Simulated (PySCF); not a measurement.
Can point charges reproduce the dipole moment of `OC[P@@H](=S)c1ccsc1`?

Coordinates (GFN2-xTB, Å) and charges (e) from the PBE0/pcSseg-1 density (PySCF):

```tsv
atom	x	y	z	Mulliken	IAO	Hirshfeld	ESP-fitted
O1	-3.298	0.077	-0.022	-0.4373	-0.5325	-0.2207	-0.5579
C2	-1.964	0.294	-0.359	-0.0836	-0.2515	-0.0368	+0.1108
P3	-0.885	-0.608	0.867	+0.5345	+0.9433	+0.3095	-0.1017
S4	-1.330	-2.482	0.992	-0.4221	-0.6042	-0.3077	-0.3389
C5	0.817	-0.193	0.443	-0.4107	-0.2951	-0.0812	+0.2169
C6	1.374	1.114	0.446	+0.0015	-0.1826	-0.0706	-0.3607
C7	2.673	1.112	0.065	-0.2663	-0.3124	-0.0762	-0.2173
S8	3.244	-0.471	-0.301	+0.2951	+0.3788	+0.1378	+0.0919
C9	1.717	-1.145	0.062	-0.2014	-0.2951	-0.0694	-0.2360
H10	-3.448	-0.879	0.049	+0.2418	+0.3546	+0.1462	+0.3942
H11	-1.787	1.372	-0.321	+0.1438	+0.1613	+0.0525	+0.1182
H12	-1.722	-0.077	-1.370	+0.1453	+0.1422	+0.0414	+0.0669
H13	-1.108	0.156	2.020	+0.0839	-0.0469	+0.0029	+0.1543
H14	0.824	1.996	0.722	+0.0938	+0.1652	+0.0588	+0.2197
H15	3.340	1.946	-0.024	+0.1381	+0.1801	+0.0601	+0.2265
H16	1.548	-2.202	-0.013	+0.1437	+0.1949	+0.0533	+0.2129
```

Question: Form Σ q r in debye for every column and set it beside the full dipole.

Answer: The full density gives (2.72, 3.14, -1.06) D, 4.29 D in size; dipole vectors point from the negative to the positive end.

| scheme | μx | μy | μz | size (D) | share of the full size (%) | angle to the full dipole (°) |
| --- | --- | --- | --- | --- | --- | --- |
| Mulliken | 2.83 | 3.21 | -1.04 | 4.40 | 103 | 1 |
| IAO | 4.56 | 2.98 | -1.23 | 5.59 | 130 | 16 |
| Hirshfeld | 2.67 | 2.27 | -0.76 | 3.58 | 84 | 9 |
| ESP-fitted | 2.73 | 3.26 | -1.06 | 4.38 | 102 | 1 |

Question: Which set comes closest?

Answer: Length of the difference vector: ESP-fitted 0.12 D, Mulliken 0.13 D, Hirshfeld 0.93 D, IAO 1.86 D. Closest: ESP-fitted and Mulliken. The schemes that divide the density aren't constrained to reproduce the dipole.

Question: What is left for the Hirshfeld atoms' own dipoles?

Answer: The shares of the density sum to the whole, so what Σ q r misses lies in dipoles about the nuclei. The atomic dipoles sum to (2.72, 3.14, -1.06) − (2.67, 2.27, -0.76) = (0.05, 0.87, -0.30) D, 0.93 D in size.

Question: With the origin at the mean of the coordinates, (0.000, 0.001, 0.204) Å, which are the largest single terms, by size, of the ESP-fitted dipole along the direction of the full one?

Answer: O1 +5.30, H10 -5.29, S4 +4.65, H15 +3.92, C6 -2.82 D; all 16 atoms together +4.38 D. The single terms depend on the origin, their sum doesn't.

Question: Give the size of the full dipole in other units.

Answer: 4.29 D = 1.688 au = 0.893 e·Å = 14.31 × 10⁻³⁰ C·m.

Isolated species at its GFN2-xTB geometry (one conformer only).

The values belong to the conformer `[OH:1][CH2:2][P@@H:3](=[S:4])[c:5]1[cH:6][cH:7][s:8][cH:9]1`: O1–C2–P3–S4 55°, C2–P3–C5–C6 61°, H–O1–C2–P3 -53°.

Run time: the PBE0/pcSseg-1 NMR shielding run behind this (16 atoms in its input) took 1.7 min of wall time on one thread (processor not recorded).
